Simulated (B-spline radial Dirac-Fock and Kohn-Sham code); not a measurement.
## How the binding energies of Np⁴²⁺ add up

System: neptunium as Np⁴²⁺, 1s2 2s2 2p6 3s2 3p6 3d10 4s2 4p6 4d10 4f5; nuclear rms radius 5.7436 fm (A = 237).

Model: ΔSCF Dirac-Fock with Breit, self-energy and vacuum polarisation, finite nucleus, configuration average. Program: a radial finite-basis atomic code. Correlation and solid-state effects are left out. Energies are counted from the vacuum level.

All terms are in eV, carry their sign (relaxation lowers the binding energy) and add up to the binding energy; ⟨r⟩ is the mean radius of the orbital in the initial state.

| subshell | −ε (Koopmans) | relaxation | Gaunt | retardation | QED | binding energy | ⟨r⟩ (bohr) |
| --- | --- | --- | --- | --- | --- | --- | --- |
| K | 121284.9 | -79.39 | -552.17 | 53.44 | -266.19 | 120440.6 | 0.013 |
| L1 | 24345.7 | -37.84 | -68.59 | 5.43 | -44.38 | 24200.3 | 0.056 |
| L2 | 23520.8 | -43.58 | -115.00 | 11.02 | -3.73 | 23369.5 | 0.045 |
| L3 | 19476.3 | -37.48 | -73.03 | 17.41 | -5.88 | 19377.3 | 0.055 |
| M1 | 7520.6 | -13.77 | -14.48 | 1.19 | -10.58 | 7482.9 | 0.144 |
| M2 | 7148.6 | -15.10 | -23.75 | 1.90 | -1.24 | 7110.4 | 0.135 |
| M3 | 6194.3 | -12.60 | -14.89 | 3.67 | -1.64 | 6168.9 | 0.153 |
| M4 | 5614.3 | -15.49 | -10.90 | 1.06 | 0.68 | 5589.6 | 0.132 |
| M5 | 5423.1 | -14.61 | -7.87 | 1.16 | 0.21 | 5402.0 | 0.138 |
| N1 | 3099.6 | -2.65 | -4.29 | 0.41 | -3.13 | 3089.9 | 0.302 |
| N2 | 2929.4 | -2.83 | -6.79 | 0.59 | -0.35 | 2920.0 | 0.299 |
| N3 | 2647.1 | -2.20 | -4.17 | 1.11 | -0.49 | 2641.4 | 0.328 |
| N4 | 2376.6 | -2.49 | -2.83 | 0.32 | 0.18 | 2371.8 | 0.319 |
| N5 | 2321.8 | -2.26 | -1.98 | 0.36 | 0.05 | 2318.0 | 0.327 |
| N6,7 | 1994.3 | -2.80 | -0.52 | 0.09 | 0.14 | 1991.2 | 0.305 |

For the deepest level, K (1s), the Breit terms make up -0.414 % of the binding energy, QED -0.221 % and orbital relaxation -0.066 %.

Spin-orbit splittings: 2p 3992.2 eV, 3p 941.5 eV, 3d 187.6 eV, 4p 278.7 eV, 4d 53.84 eV.

Going to the tabulated ground configuration of the next ion removes an electron from N6,7 (4f), computed at 1991.2 eV. NIST lists 1990 ± 100 eV as the ionisation energy of this species (theoretical), -1.21 eV from the computed value, within the stated uncertainty.
